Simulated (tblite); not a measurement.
C5H7AsFGa.
Numbering: `[CH:1]#[C:2][Ga:3]([F:4])[AsH:5][CH2:6][CH:7]=[CH2:8]` (hydrogens: H9 on C1; H10 on As5; H11, H12 on C6; H13 on C7; H14, H15 on C8)

Computed with GFN2-xTB (tblite), gas phase: L-BFGS steps from a force-field or distance-geometry start until the largest atomic force falls under 0.01 eV/Å.

Step 50: E = -613.0098 eV
```
atom  x, y, z in Å  |  force x, y, z in eV/Å
C1      4.7533    0.2981   -0.2895    0.020  -0.014  -0.014
C2      3.6514    0.3792    0.1973   -0.023   0.016  -0.017
Ga3     1.7122    0.4388    0.6413   -0.044   0.022  -0.010
F4      1.1611    2.1260    0.3919   -0.002  -0.018   0.000
As5     0.0594   -1.2991    1.1653   -0.008  -0.022  -0.005
C6     -1.1918   -0.7980   -0.3466   -0.052   0.050   0.023
C7     -1.9602    0.4277    0.0078   -0.010   0.008   0.007
C8     -3.2712    0.4494    0.1722   -0.011   0.024   0.011
H9      5.7322    0.2386   -0.6795    0.032   0.009   0.025
H10     0.8902   -2.2404    0.3108   -0.005  -0.009   0.002
H11    -1.8767   -1.6342   -0.5150    0.018  -0.021   0.001
H12    -0.6130   -0.6290   -1.2570    0.054  -0.004  -0.044
H13    -1.3738    1.3356    0.1313   -0.015  -0.052   0.007
H14    -3.8012    1.3486    0.4356    0.020   0.021  -0.015
H15    -3.8763   -0.4335    0.0330    0.024  -0.010   0.031
```

Step 51: E = -613.0104 eV
```
atom  x, y, z in Å  |  force x, y, z in eV/Å
C1      4.7524    0.2982   -0.2871   -0.062  -0.009   0.021
C2      3.6467    0.3825    0.1928    0.066   0.008  -0.050
Ga3     1.7079    0.4432    0.6436   -0.025  -0.001  -0.020
F4      1.1592    2.1283    0.3874   -0.011  -0.003   0.001
As5     0.0606   -1.3030    1.1641   -0.006  -0.016  -0.008
C6     -1.1914   -0.8007   -0.3461   -0.073   0.056   0.032
C7     -1.9596    0.4255    0.0084    0.000   0.011   0.008
C8     -3.2705    0.4503    0.1750    0.000   0.030  -0.001
H9      5.7332    0.2358   -0.6733    0.013   0.011   0.030
H10     0.8911   -2.2381    0.3029    0.003  -0.011   0.007
H11    -1.8760   -1.6368   -0.5155    0.016  -0.023   0.000
H12    -0.6122   -0.6303   -1.2557    0.055  -0.005  -0.052
H13    -1.3689    1.3315    0.1293   -0.037  -0.054   0.009
H14    -3.7979    1.3522    0.4355    0.026   0.011  -0.011
H15    -3.8791   -0.4308    0.0375    0.035  -0.006   0.033
```

Question: Estimate the geometry and energy of step 52. (The exact step hangs on the optimiser's Hessian estimate; all steps are aligned on step 51, rigid shifts and turns removed.)

Answer: E = -613.0109 eV, largest force 0.074 eV/Å
```
atom  x, y, z in Å  |  force x, y, z in eV/Å
C1      4.7531    0.2994   -0.2874   -0.029  -0.013   0.007
C2      3.6431    0.3809    0.1822    0.030   0.009  -0.027
Ga3     1.7057    0.4433    0.6465    0.000  -0.021  -0.033
F4      1.1620    2.1276    0.3865   -0.021   0.011   0.003
As5     0.0592   -1.3053    1.1659   -0.015  -0.004   0.003
C6     -1.1913   -0.8001   -0.3449   -0.057   0.038   0.027
C7     -1.9611    0.4244    0.0088    0.014   0.007   0.004
C8     -3.2716    0.4504    0.1767    0.001   0.029  -0.013
H9      5.7364    0.2382   -0.6681    0.002   0.012   0.031
H10     0.8859   -2.2383    0.3009    0.017  -0.019   0.003
H11    -1.8726   -1.6380   -0.5181    0.009  -0.021  -0.003
H12    -0.6073   -0.6268   -1.2513    0.040  -0.008  -0.048
H13    -1.3681    1.3287    0.1274   -0.042  -0.028   0.013
H14    -3.7975    1.3543    0.4321    0.020   0.011   0.000
H15    -3.8805   -0.4308    0.0416    0.032  -0.005   0.033
```

The energy changes by -0.0005 eV. The first-order estimate −F·Δx gives -0.0008 eV and the mean of the old and new forces, exact on a quadratic surface, -0.0006 eV. The step makes an angle of 77° with the force vector and moves no atom by more than 0.011 Å.

What follows is the cost of the whole relaxation. The run took 1.6 s of wall time on Arm Neoverse V1, one thread, no GPU, shared host with 32 logical CPUs at a one-minute load of 14.
